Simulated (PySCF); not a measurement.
Structure problem from calculated spectra and properties.

Formula: CH5BF3N.

- XPS: B1s 199.4, C1s 293.1, N1s 408.1, F1s 692.0 (×3) eV [ΔSCF SCAN, pcX-2 on the ionised atom, pcseg-1 elsewhere, spin-free X2C]
- Rotational structure: rotational constants A, B, C: 4.695, 2.659, 2.637 GHz [PBE0-D3(BJ)/def2-SVP]
- Polarisability: 38.3 au [CAM-B3LYP/def2-SVPD]
- 13C NMR: chemical shifts (computed TMS as zero) by class: 28.3 (1 C) ppm [GIAO B3LYP/pcSseg-1]
- Triplet: lowest triplet excitation (Tamm–Dancoff): 8.49 eV [TDA CAM-B3LYP/def2-SVPD]
- UV, strongest line: among the 10 lowest singlet transitions: S9 at 10.78 eV (115 nm, f = 0.078) [TDDFT CAM-B3LYP/def2-SVPD]

Gas-phase values; electronic properties from PySCF, density fitting. Levels stand in brackets. Isolated species at its PBE0-D3(BJ)/def2-SVP geometry, gas phase. NMR values are class means; diastereotopic atoms form classes of their own.

**Question.** Give a SMILES that accounts for the data.

**Answer.** The one carbon: carbon bonded to N and 3 H (28.3 ppm). The core levels belong to: B1s 199.4 eV, boron bonded to 3 F and N; C1s 293.1 eV, carbon bonded to N and 3 H; N1s 408.1 eV, nitrogen bonded to B, C and 2 H; F1s 692.0 eV, fluorine bonded to B. One atom of each topological class was ionised and stands for its class. The optimised geometry has point group Cs and is an asymmetric top. Structure: B(NH2Me)F3 (`CN->B(F)(F)F`). Computed isomers that give other values at the same levels: `[NH3+][BH2-]C(F)(F)F` (static isotropic polarisability: 42.8 au). The assignments are read from this structure; whether some other isomer fits the data as well wasn't checked.

Cost: 5 timed runs behind this (inputs of 11 atoms) took 8.7 to 59 s of wall time each (median 32 s), on one thread of Arm Neoverse V1 (where recorded). Of these: B3LYP/pcSseg-1 NMR shielding, 8.7 s; PBE0-D3(BJ)/def2-SVP geometry optimisation, 45 s; TDDFT CAM-B3LYP/def2-SVPD (2 runs), 32 to 59 s each. This isn't a like-for-like benchmark. Some hosts were shared with other jobs.
